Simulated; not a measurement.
Gas-phase electronic energies from the program, PBE0-D4/def2-TZVP geometries. CCSD(T)/CBS adds triple-zeta CCSD(T) − MP2 to the extrapolated MP2 energy (def2 sets, frozen cores). Functionals use def2-TZVPP. For Br outer-core shells are correlated without core-valence functions, which leaves a few kJ/mol of doubt a bond. Scalar relativity is left out up to krypton. One conformer a species, not always the lowest.

Reaction (redistribution): `N[SiH2]C=O` + `C[N](C)[Zn][Br]` → `N[SiH](Br)C=O` + `C[N](C)[ZnH]`

`N[SiH2]C=O`:

```xyz
9

N     0.553    0.134   -1.349
Si    0.433    0.499    0.306
C    -0.901   -0.736    0.931
O    -1.485   -1.455    0.156
H     1.030    0.687   -2.038
H    -0.137   -0.489   -1.740
H    -0.031    1.877    0.644
H     1.690    0.276    1.073
H    -1.152   -0.792    2.017
```

`C[N](C)[Zn][Br]`:

Cartesian coordinates in Å:
```
C -0.151 -0.043 -1.341
N 0.008 0.156 0.075
C 0.098 -1.081 0.803
Zn 0.085 1.780 0.852
Br 0.180 3.789 1.813
H -0.217 0.908 -1.875
H -1.065 -0.613 -1.573
H 0.695 -0.602 -1.772
H -0.804 -1.699 0.671
H 0.955 -1.688 0.472
H 0.218 -0.908 1.875
```

`N[SiH](Br)C=O`:

Z-matrix (Å, degrees):
```
Si
Br 1 2.241
C 1 1.920 2 103.2
N 1 1.687 2 117.2 3 114.2
H 1 1.479 2 104.7 3 -120.7
O 3 1.206 1 119.9 2 114.3
H 3 1.114 1 120.1 2 -62.7
H 4 1.005 1 124.2 2 66.2
H 4 1.009 1 118.2 2 -88.3
```

`C[N](C)[ZnH]`:

```xyz
11

C    -0.398   -0.651    1.074
N    -0.140   -0.027   -0.193
C     1.050    0.778   -0.169
Zn   -1.194   -0.231   -1.657
H    -1.306   -1.260    1.043
H     0.427   -1.313    1.384
H    -0.530    0.090    1.880
H     1.945    0.184    0.082
H     1.237    1.248   -1.139
H     0.987    1.586    0.578
H    -2.077   -0.402   -2.883
```

CCSD(T)/CBS gives +9.6 kcal/mol.

Q: Another level gave +6.6 kcal/mol. Which?
A. r2SCAN/def2-TZVPP
B. HF/def2-TZVPP
C. PBE-D4/def2-TZVPP
D. SCS-MP2/def2-TZVPP

A: A. r2SCAN 6.6, HF/def2-TZVPP 15.4, SCS-MP2/def2-TZVPP 8.4, PBE-D4 4.7 kcal/mol.

Largest T1 diagnostic among the species: 0.015.

The D4 term adds −1.7 kcal/mol with B3LYP and −0.9 kcal/mol with PBE0; it sums over pairs of atoms, weighted by their polarisabilities, and B3LYP, whose exchange is more repulsive, gets the larger term. In def2-TZVPP, CCSD(T) changes the Hartree–Fock value by −7.1 kcal/mol (the triples alone add −1.1 kcal/mol) and MP2 by −8.1 kcal/mol. From PBE to PBE0 (25 % exact exchange), in def2-TZVPP and without D4, ΔE moves by +2.2 kcal/mol.

B3LYP here is the variant with VWN-RPA as its local correlation; programs differ in this.

Wall-clock times of runs on species here (9 to 11 atoms): PBE-D4/def2-TZVPP single point (4 runs), 2.3 to 7.5 s each on 2 to 4 threads, plus one NVIDIA H100 GPU for one of the runs; PBE0-D4/def2-TZVPP single point (4 runs), 2.6 to 9 s each on 2 to 4 threads, plus one NVIDIA H100 GPU for one of the runs; PBE0-D4/def2-TZVP relaxation (4 runs), 17 to 87 s each on 2 to 4 threads, plus one NVIDIA H100 GPU for one of the runs; PBE0-D4/def2-TZVP vibrational analysis (3 runs), 1.9 to 6.3 min each on 2 to 4 threads, plus one NVIDIA H100 GPU for one of the runs; CCSD(T)/def2-TZVPP single point (2 runs), 71 s to 3.8 min each on 2 to 4 threads. They ran on Arm Neoverse V1 or Arm Neoverse V2 (where recorded). Some hosts and some GPUs were shared with other jobs. The program was a development build.
